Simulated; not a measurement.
Coupled-cluster diagnostics for the cluster C8S⁺.

Geometry of the doublet (PBE0-D4/def2-SVP):

Cartesian coordinates in Å:
```
S 0.148 3.000 0.547
C 1.004 -4.788 -1.226
C 0.533 -1.033 -0.443
C 0.704 -2.256 -0.764
C 0.359 0.214 -0.117
C 0.174 1.419 0.204
C -1.380 3.285 1.185
C 0.876 -3.494 -1.102
C -2.418 3.653 1.715
```

Correlated methods freeze 13 core orbitals. Another isomer (doublet) lies 4.68 eV lower at PBE0-D4/def2-TZVP; other spin states weren't run for this one.

Q: Estimate the CCSD(T) correlation energy, the shares of MP2 and (T), T1 and the reference's ⟨S²⟩ for: charge 1, doublet, own geometry in def2-SVP; and the rough time on 4 threads of Arm Neoverse V2 on a shared host.

A: 
| state | basis | correlation (eV) | MP2 share (%) | (T) share (%) | T1 | ⟨S²⟩ (pure) | wall time | remarks |
| --- | --- | --- | --- | --- | --- | --- | --- | --- |
| charge 1, doublet, own geometry | def2-SVP | -29.247 | 81.7 | 5.8 | 0.084 | 3.55 (0.75) | 1.8 min | large T1, spin-contaminated |
Customary marks for T1 are 0.02 (closed shells), 0.045 (open shells) and about 0.05 (3d metals). T1 exceeds 0.02 in 1 of 1 rows and 0.045 in 1; the higher it lies, the less the single-reference result can be trusted.
